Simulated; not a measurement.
Task: Lr33+, 70 electrons, occupied as [Xe] 4f14 5d2. Calculated with a radial shooting solver on a logarithmic mesh with Libxc functionals: scalar-relativistic Kohn-Sham, r2SCAN, spin-polarised, spherical densities, finite nucleus; open shells are filled with parallel spins first (spin-orbit coupling, left out, can overturn this in heavy ions); meta-GGA in the generalised Kohn-Sham scheme; Fermi nuclear charge, rms radius 5.95 fm (estimated from 0.836 A^(1/3) + 0.57 fm). Some entries of the table are withheld. Estimate them.

| orbital | occ. | eigenvalue (eV) | <r> (bohr) |
|---|---|---|---|
| 1s down | 1 | -154937.7 | 0.01142 |
| 1s up | 1 | -154937.7 | 0.01142 |
| 2s up | 1 | -31185.51 | 0.04789 |
| 2s down | 1 | -31184.31 | 0.04789 |
| 2p up | 3 | -24911.57 | 0.04633 |
| 2p down | 3 | -24910.51 | 0.04633 |
| 3s up | 1 | -8912.077 | 0.1239 |
| 3s down | 1 | -8911.804 | 0.1239 |
| 3p up | 3 | -7207.408 | 0.1309 |
| 3p down | 3 | -7207.067 | 0.1309 |
| 3d up | 5 | -5982.460 | 0.1200 |
| 3d down | 5 | -5981.667 | 0.1200 |
| 4s up | 1 | -3132.850 | 0.2642 |
| 4s down | 1 | -3131.916 | 0.2643 |
| 4p up | 3 | -2572.653 | 0.2888 |
| 4p down | 3 | -2571.929 | 0.2888 |
| 4d up | 5 | -2100.377 | 0.2969 |
| 4d down | 5 | -2099.389 | 0.2969 |
| 4f up | 7 | -1637.435 | 0.2830 |
| 4f down | 7 | -1636.326 | 0.2829 |
| 5s up | 1 | -1422.017 | 0.5095 |
| 5s down | 1 | -1417.590 | 0.5086 |
| 5p up | 3 | -1220.803 | 0.5608 |
| 5p down | 3 | -1215.415 | 0.5599 |
| 5d up | 2 | -1032.612 | 0.6021 |
| 5d down | 0 | -1026.604 | 0.6009 |
| 6s up | 0 | (1) | (2) |
| 6s down | 0 | (3) | (4) |
| 6p up | 0 | -713.4902 | 0.9345 |
| 6p down | 0 | -706.5904 | 0.9370 |

Result: 
(1) 6s up eigenvalue (eV): -805.9641
(2) 6s up <r> (bohr): 0.8525
(3) 6s down eigenvalue (eV): -799.4053
(4) 6s down <r> (bohr): 0.8524

The calculation behind this took 0.25 s of wall time on one thread (processor not recorded).
